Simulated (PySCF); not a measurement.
C7H15N2, charge +1, singlet, geometry from GFN2-xTB of the parent state (a state made from the parent by changing its charge); CAMB3LYP/STO-3G (PySCF).

Input for PySCF:
```python
from pyscf import gto, scf, dft

mol = gto.M(
    atom='''
C     3.34900385    0.31032774   -0.65538033
C     2.06030662    1.07116658   -0.67526564
N     0.87108629    0.67628533   -0.30590455
C     0.50267291   -0.34318910    0.42116950
C     1.35154142   -1.14371165    1.37350255
N    -0.81569897   -0.73239201    0.35379018
C    -1.80278142    0.03730434   -0.37167900
C    -2.30713256    1.22146102    0.45737020
C    -2.94926986   -0.88426942   -0.77700676
H     3.93505064    0.55762107   -1.54009566
H     3.17177503   -0.76281394   -0.64031652
H     3.95348824    0.57365750    0.21808120
H     2.08546861    2.06334202   -1.10551251
H     0.78595530   -1.38211992    2.27457911
H     1.66923881   -2.08413685    0.91966500
H     2.23401805   -0.57772322    1.65676201
H    -1.17039874   -1.23072138    1.15780263
H    -1.29504850    0.42063107   -1.26144456
H    -3.01957096    1.80856277   -0.11545716
H    -2.79464287    0.87154719    1.36604533
H    -1.46763277    1.85600773    0.72822377
H    -3.46127080   -1.26448192    0.10540756
H    -2.57170339   -1.72757802   -1.34947080
H    -3.66848333   -0.34358449   -1.38573217
''',
    basis='sto-3g',
    charge=1,
    verbose=4,
)

mf = dft.RKS(mol)
mf.xc = 'camb3lyp'
mf.kernel()
mf.analyze()
```

Output, abridged:

```
PySCF version 2.14.0

[INPUT] verbose = 4
[INPUT] num. atoms = 24
[INPUT] num. electrons = 70
[INPUT] charge = 1
[INPUT] spin (= nelec alpha-beta = 2S) = 0
[INPUT] symmetry False subgroup None
[INPUT] Mole.unit = angstrom
[INPUT] Symbol           X                Y                Z      unit          X                Y                Z       unit  Magmom
[...]
nuclear repulsion = 467.074484516989
number of shells = 42
number of NR pGTOs = 180
number of NR cGTOs = 60
basis = sto-3g
ecp = {}

******** <class 'pyscf.dft.rks.RKS'> ********
method = RKS
initial guess = minao
damping factor = 0
level_shift factor = 0
DIIS = <class 'pyscf.scf.diis.CDIIS'>
diis_start_cycle = 1
diis_space = 8
diis_damp = 0
SCF conv_tol = 1e-09
SCF conv_tol_grad = None
SCF max_cycles = 50
direct_scf = True
direct_scf_tol = 1e-13
XC library pyscf.dft.libxc version 7.1.2
    S. Lehtola, C. Steigemann, M. J. T. Oliveira, and M. A. L. Marques,  SoftwareX 7, 1–5 (2018)
XC functionals = camb3lyp
    T. Yanai, D. P. Tew, and N. C. Handy,  Chem. Phys. Lett. 393, 51 (2004)
radial grids:
    Treutler-Ahlrichs [JCP 102, 346 (1995); DOI:10.1063/1.469408] (M4) radial grids

becke partition: Becke, JCP 88, 2547 (1988); DOI:10.1063/1.454033
pruning grids: <function nwchem_prune>
grids dens level: 3
symmetrized grids: False
atomic radii adjust function: <function treutler_atomic_radii_adjust>
small_rho_cutoff = 0
Set gradient conv threshold to 3.16228e-05
Initial guess from minao.
tot grids = 273752
init E= -381.678489147635
[...]
cycle= 1 E= -379.996841167478  delta_E= 1.68  |g|= 0.498  |ddm|= 6.03
[...]
cycle= 2 E= -379.994371364889  delta_E= 0.00247  |g|= 0.571  |ddm|= 1.29
[...]
cycle= 3 E= -380.080938788711  delta_E= -0.0866  |g|= 0.0598  |ddm|= 0.672
[...]
cycle= 4 E= -380.082150693023  delta_E= -0.00121  |g|= 0.0258  |ddm|= 0.121
[...]
cycle= 5 E= -380.08238632  delta_E= -0.000236  |g|= 0.00611  |ddm|= 0.0444
[...]
cycle= 6 E= -380.082402306012  delta_E= -1.6e-05  |g|= 0.00226  |ddm|= 0.012
[...]
cycle= 7 E= -380.082406195037  delta_E= -3.89e-06  |g|= 0.00154  |ddm|= 0.00773
[...]
cycle= 8 E= -380.0824074738  delta_E= -1.28e-06  |g|= 0.000391  |ddm|= 0.00362
[...]
cycle= 9 E= -380.082407686994  delta_E= -2.13e-07  |g|= 0.000177  |ddm|= 0.00199
[...]
cycle= 10 E= -380.082407719993  delta_E= -3.3e-08  |g|= 4.68e-05  |ddm|= 0.000857
[...]
cycle= 11 E= -380.082407722021  delta_E= -2.03e-09  |g|= 1.08e-05  |ddm|= 0.000224
[...]
cycle= 12 E= -380.082407722081  delta_E= -5.97e-11  |g|= 3.05e-06  |ddm|= 2.66e-05
[...]
Extra cycle  E= -380.082407722085  delta_E= -4.09e-12  |g|= 2.19e-06  |ddm|= 7.92e-06
converged SCF energy = -380.082407722085
**** SCF Summaries ****
Total Energy =                        -380.082407722084611
Nuclear Repulsion Energy =             467.074484516989457
One-electron Energy =                -1426.170245614149280
Two-electron Energy =                  579.013353375075212
Two-electron Coulomb Energy =          635.743112297893731
DFT Exchange-Correlation Energy =      -56.729758922818483
HOMO-LUMO gap [eV] =                     7.056045652442232
**** MO energy ****
[...]
 ** Mulliken pop on meta-lowdin orthogonal AOs  **
 ** Mulliken pop  **
 ** Mulliken atomic charges  **
charge of    0C =     -0.16149
charge of    1C =      0.17105
charge of    2N =     -0.13548
charge of    3C =      0.23300
charge of    4C =     -0.15988
charge of    5N =     -0.05854
charge of    6C =      0.06015
charge of    7C =     -0.14808
charge of    8C =     -0.14777
charge of    9H =      0.09958
charge of   10H =      0.08098
charge of   11H =      0.10522
charge of   12H =      0.10358
charge of   13H =      0.08973
charge of   14H =      0.10295
charge of   15H =      0.08895
charge of   16H =      0.19710
charge of   17H =      0.07649
charge of   18H =      0.07879
charge of   19H =      0.06054
charge of   20H =      0.06132
charge of   21H =      0.06015
charge of   22H =      0.06495
charge of   23H =      0.07673

WARN: System has nonzero charge 1; the dipole moment is origin-dependent.
Location of origin: [0. 0. 0.]

Dipole moment(X, Y, Z, Debye):  3.17140, -0.86118,  1.04120
```
